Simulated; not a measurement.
```yaml
crystal:
  periodic: [false, false, false]
  atoms:
    - {symbol: B, position_ang: [-0.006568, -0.193247, -0.730250]}
    - {symbol: O, position_ang: [0.252864, -0.449378, 0.605581]}
    - {symbol: C, position_ang: [1.047822, 0.328955, 1.486374]}
    - {symbol: C, position_ang: [2.488228, 0.460335, 1.008128]}
    - {symbol: H, position_ang: [0.596971, 1.335048, 1.651077]}
    - {symbol: H, position_ang: [1.020420, -0.187203, 2.470104]}
    - {symbol: H, position_ang: [3.096009, 1.027561, 1.742926]}
    - {symbol: H, position_ang: [2.948408, -0.539911, 0.876802]}
    - {symbol: H, position_ang: [2.542681, 0.990169, 0.034722]}
    - {symbol: O, position_ang: [0.058276, 1.017840, -1.382629]}
    - {symbol: C, position_ang: [-0.066205, 2.302215, -0.797098]}
    - {symbol: C, position_ang: [-1.400945, 2.497424, -0.087217]}
    - {symbol: H, position_ang: [0.779759, 2.514278, -0.101250]}
    - {symbol: H, position_ang: [0.029112, 3.034518, -1.627435]}
    - {symbol: H, position_ang: [-1.486293, 3.530093, 0.310079]}
    - {symbol: H, position_ang: [-2.243178, 2.323352, -0.787054]}
    - {symbol: H, position_ang: [-1.513980, 1.792573, 0.762423]}
    - {symbol: O, position_ang: [-0.370984, -1.252701, -1.524348]}
    - {symbol: C, position_ang: [-0.370321, -2.586519, -1.025517]}
    - {symbol: C, position_ang: [-1.667074, -2.921589, -0.298935]}
    - {symbol: H, position_ang: [-0.236249, -3.252202, -1.905685]}
    - {symbol: H, position_ang: [0.496623, -2.744157, -0.344703]}
    - {symbol: H, position_ang: [-1.675805, -3.987119, 0.011113]}
    - {symbol: H, position_ang: [-1.776801, -2.296102, 0.609763]}
    - {symbol: H, position_ang: [-2.542790, -2.744224, -0.956979]}
basis:
  gaussian: {orbitals: "6-31++G**"}
hamiltonian: {xc: {name: PBE-QIDH}}
scf: {omitted_lower_state_checks: [starts]}
output: {forces: true}
```

```sh
$ dft run in.yaml --threads 2 --pin off --events-out ev --progress --plain --max-ram 32768MiB --backend cuda --devices 0, --max-vram 18GiB
```

Shortened log:

```
Functional definition: PBE-QIDH
2524 factors; integrals over basis functions are off by at most 1.2e-3 eV
mean field evaluation 1: about -13242.2369 eV, gradient 6.9e1 eV
mean field evaluation 2: about -13242.3652 eV, gradient 6.9e1 eV
mean field evaluation 4: about -13252.6674 eV, gradient 5.5e0 eV
mean field evaluation 8: about -13252.7398 eV, gradient 2.7e-1 eV
mean field evaluation 16: about -13252.7400 eV, gradient 6.3e-5 eV
mean field -13252.73999760 eV, -487.0292118818 hartree, gradient 3.0e-6 eV, S^2 0.000000; 0 other end points of the search recorded, 0 dependent functions left out
10 core orbitals not correlated: weight in the atoms' cores, before any rotation towards them, 1.000 or more for the frozen orbitals, at most 0.000 for the correlated occupied ones
reference -13252.74004362 eV, -487.0292135732 hartree; 30, 30 occupied and 240, 240 virtual orbitals, 2524 factors
second order -46.36374709 eV of doubles, -0.00000000 eV of singles
Total energy: -13268.19462598 eV, -487.5971589996 hartree
Atom 0 at    -0.006568    -0.193247    -0.730250 Å, force    -0.003581    -0.033974     0.030771 eV/Å
Atom 1 at     0.252864    -0.449378     0.605581 Å, force     0.124756     0.202780    -0.224548 eV/Å
Atom 2 at     1.047822     0.328955     1.486374 Å, force    -0.056946     0.363488     0.527216 eV/Å
Atom 3 at     2.488228     0.460335     1.008128 Å, force     0.333848    -0.017700    -0.224050 eV/Å
Atom 4 at     0.596971     1.335048     1.651077 Å, force     0.259777    -0.692299    -0.181094 eV/Å
Atom 5 at     1.020420    -0.187203     2.470104 Å, force    -0.014546     0.256441    -0.715820 eV/Å
Atom 6 at     3.096009     1.027561     1.742926 Å, force    -0.415132    -0.344395    -0.419420 eV/Å
Atom 7 at     2.948408    -0.539911     0.876802 Å, force    -0.310096     0.603375     0.104347 eV/Å
Atom 8 at     2.542681     0.990169     0.034722 Å, force    -0.051907    -0.318673     0.597223 eV/Å
Atom 9 at     0.058276     1.017840    -1.382629 Å, force    -0.071375    -0.079473     0.321831 eV/Å
Atom 10 at    -0.066205     2.302215    -0.797098 Å, force     0.341276     0.527270     0.096864 eV/Å
Atom 11 at    -1.400945     2.497424    -0.087217 Å, force    -0.356448    -0.060381     0.146942 eV/Å
Atom 12 at     0.779759     2.514278    -0.101250 Å, force    -0.561784    -0.227779    -0.467322 eV/Å
Atom 13 at     0.029112     3.034518    -1.627435 Å, force    -0.089642    -0.584065     0.489257 eV/Å
Atom 14 at    -1.486293     3.530093     0.310079 Å, force     0.096759    -0.625536    -0.264011 eV/Å
Atom 15 at    -2.243178     2.323352    -0.787054 Å, force     0.551807     0.110808     0.406084 eV/Å
Atom 16 at    -1.513980     1.792573     0.762423 Å, force     0.087200     0.423556    -0.513925 eV/Å
Atom 17 at    -0.370984    -1.252701    -1.524348 Å, force     0.085577     0.049932     0.384088 eV/Å
Atom 18 at    -0.370321    -2.586519    -1.025517 Å, force     0.369775    -0.417457     0.057915 eV/Å
Atom 19 at    -1.667074    -2.921589    -0.298935 Å, force    -0.334158     0.030204     0.138052 eV/Å
Atom 20 at    -0.236249    -3.252202    -1.905685 Å, force    -0.112695     0.522527     0.554664 eV/Å
Atom 21 at     0.496623    -2.744157    -0.344703 Å, force    -0.577039     0.159770    -0.461910 eV/Å
Atom 22 at    -1.675805    -3.987119     0.011113 Å, force     0.042575     0.640211    -0.205673 eV/Å
Atom 23 at    -1.776801    -2.296102     0.609763 Å, force     0.081520    -0.380131    -0.570921 eV/Å
Atom 24 at    -2.542790    -2.744224    -0.956979 Å, force     0.580478    -0.108498     0.393440 eV/Å
Dipole moment:     0.170136     0.229102     0.527133 e Å
Checks for a lower state left out: starts
```

Hardware: 2 threads of AMD EPYC 7R13 on a shared host and a share (18 GiB) of an NVIDIA H100 80GB HBM3. Wall time 10 s, peak host memory 1.9 GiB.

The 6-31G sets use Cartesian d functions. Correlated methods freeze 10 core orbitals.
